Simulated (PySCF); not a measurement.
The aim was a calculation of C3H8N (SMILES [CH2]NCC), doublet, at a GFN2-xTB geometry with CASSCF(7,5)/STO-3G (PySCF).

The PySCF input:
```python
from pyscf import gto, scf, mcscf
import numpy

mol = gto.M(
    atom='''
C     1.836349    0.514689    0.147429
N     0.468593    0.430226    0.369824
C    -0.349125   -0.325359   -0.548988
C    -1.735811   -0.550446    0.040664
H     2.312461   -0.379577   -0.210059
H     2.382482    1.151166    0.817626
H     0.048350    1.307125    0.651418
H    -0.441897    0.178904   -1.525554
H     0.147689   -1.284751   -0.717427
H    -1.657577   -1.054129    1.000803
H    -2.333693   -1.162700   -0.628923
H    -2.246444    0.399081    0.188719
''',
    basis='sto-3g',
    charge=0,
    spin=1,
    verbose=4,
)

mf = scf.ROHF(mol)
mf.kernel()
mc = mcscf.CASSCF(mf, 5, 8)
mc.fix_spin_(ss=0.75)
mc.kernel()
occ = numpy.linalg.eigvalsh(mc.fcisolver.make_rdm1(mc.ci, mc.ncas, mc.nelecas))[::-1]
ss = mc.fcisolver.spin_square(mc.ci, mc.ncas, mc.nelecas)[0]
print('natural occupations', occ.round(4), ' <S^2>', round(ss, 4))
```

It wrote (shortened):

```
******** <class 'pyscf.scf.rohf.ROHF'> ********
method = ROHF
initial guess = minao
damping factor = 0
level_shift factor = 0
DIIS = <class 'pyscf.scf.diis.CDIIS'>
diis_start_cycle = 1
diis_space = 8
diis_damp = 0
SCF conv_tol = 1e-09
SCF conv_tol_grad = None
SCF max_cycles = 50
direct_scf = True
direct_scf_tol = 1e-13
num. doubly occ = 16  num. singly occ = 1
Set gradient conv threshold to 3.16228e-05
init E= -171.145492289347
  HOMO = 0.0498021508315417  LUMO = 0.453294275842198  gap/eV = 10.97958
cycle= 1 E= -170.51831602177  delta_E= 0.627  |g|= 0.239  |ddm|= 2.89
  HOMO = 0.0879731704728282  LUMO = 0.591165206975732  gap/eV = 13.69255
cycle= 2 E= -170.548419362574  delta_E= -0.0301  |g|= 0.0665  |ddm|= 0.348
  HOMO = 0.0450592852340966  LUMO = 0.60141089076039  gap/eV = 15.13910
cycle= 3 E= -170.551373723581  delta_E= -0.00295  |g|= 0.0197  |ddm|= 0.105
  HOMO = 0.04602649803824  LUMO = 0.599414519241151  gap/eV = 15.05846
cycle= 4 E= -170.551849292197  delta_E= -0.000476  |g|= 0.0069  |ddm|= 0.0505
  HOMO = 0.0442120292536571  LUMO = 0.601112621147159  gap/eV = 15.15404
cycle= 5 E= -170.551893945531  delta_E= -4.47e-05  |g|= 0.00114  |ddm|= 0.0175
  HOMO = 0.0438932477038375  LUMO = 0.600520356070972  gap/eV = 15.14660
cycle= 6 E= -170.551895173255  delta_E= -1.23e-06  |g|= 0.000495  |ddm|= 0.00246
  HOMO = 0.0437073260540456  LUMO = 0.600559284330321  gap/eV = 15.15271
cycle= 7 E= -170.551895309329  delta_E= -1.36e-07  |g|= 8.23e-05  |ddm|= 0.00111
  HOMO = 0.0437506430642195  LUMO = 0.600559568334566  gap/eV = 15.15154
cycle= 8 E= -170.551895313151  delta_E= -3.82e-09  |g|= 1.4e-05  |ddm|= 0.000143
  HOMO = 0.0437500080094613  LUMO = 0.600558828620952  gap/eV = 15.15154
cycle= 9 E= -170.551895313312  delta_E= -1.61e-10  |g|= 3.09e-06  |ddm|= 3.41e-05
  HOMO = 0.0437499751169695  LUMO = 0.600558821281743  gap/eV = 15.15154
Extra cycle  E= -170.551895313319  delta_E= -7.05e-12  |g|= 1.3e-06  |ddm|= 5.24e-06
converged SCF energy = -170.551895313319
Traceback (most recent call last):
  File "input.py", line 29, in <module>
  File "site-packages/pyscf/mcscf/mc1step.py", line 870, in kernel
  File "site-packages/pyscf/mcscf/casci.py", line 875, in check_sanity
  File "site-packages/pyscf/mcscf/casci.py", line 825, in ncore
AssertionError
```

### Question
Diagnose this run.

### Answer
The active electrons leave an odd number for the core. The run stops with an error: `AssertionError`. Mend: 7 active electrons.
```diff
 mf.kernel()
-mc = mcscf.CASSCF(mf, 5, 8)
+mc = mcscf.CASSCF(mf, 5, 7)
 mc.fix_spin_(ss=0.75)
```
The mended run converges to -170.56908 Eh.
